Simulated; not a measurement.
Consider the redistribution: `C[SiH](Cl)S[SiH2]Cl` + `BOC(C)F` → `C[SiH2]S[SiH](C)Cl` + `BOC(F)Cl`.

Gas-phase electronic energies from the program, PBE0-D4/def2-TZVP geometries. CCSD(T)/CBS is the MP2 limit (def2-TZVPP, def2-QZVPP) plus CCSD(T) − MP2 in def2-TZVPP, frozen cores. Functionals use def2-TZVPP. B3LYP here is the variant with VWN-RPA as its local correlation; programs differ in this. Each species was taken in one conformer, which may not be the lowest.

| level | ΔE (kJ/mol) |
| --- | --- |
| B3LYP-D4 | 128.9 |
| PBE0 | 127.6 |
| B3LYP | 130.6 |
| CCSD(T)/def2-TZVPP | 130.0 |

Problem. What does CCSD(T)/CBS give? (Best estimate.)

Solution. Computed: +133.3 kJ/mol. The listed levels differ from it by -4.4, -5.7, -2.7, -3.3 kJ/mol.

Largest T1 diagnostic among the species: 0.013.

From PBE to PBE0 (25 % exact exchange), in def2-TZVPP and without D4, ΔE moves by +6.6 kJ/mol. In def2-TZVPP, CCSD(T) changes the Hartree–Fock value by −15.6 kJ/mol (the triples alone add −3.3 kJ/mol) and MP2 changes it by −12.4 kJ/mol.

CCSD(T)/CBS has its own doubt, a few kJ/mol and more with outer-core shells, so smaller differences from it don't rank the levels.

Wall times of runs on species here (8 to 15 atoms): PBE0-D4/def2-TZVPP single point (4 runs), 1.6 to 7.5 s each on 2 to 4 threads, plus one NVIDIA H100 GPU for 2 of the runs; PBE0-D4/def2-TZVP vibrational analysis, 2.7 min on 2 threads. They ran on various AMD EPYC and Arm Neoverse processors. The hosts and some GPUs were shared, and the program was a development build.
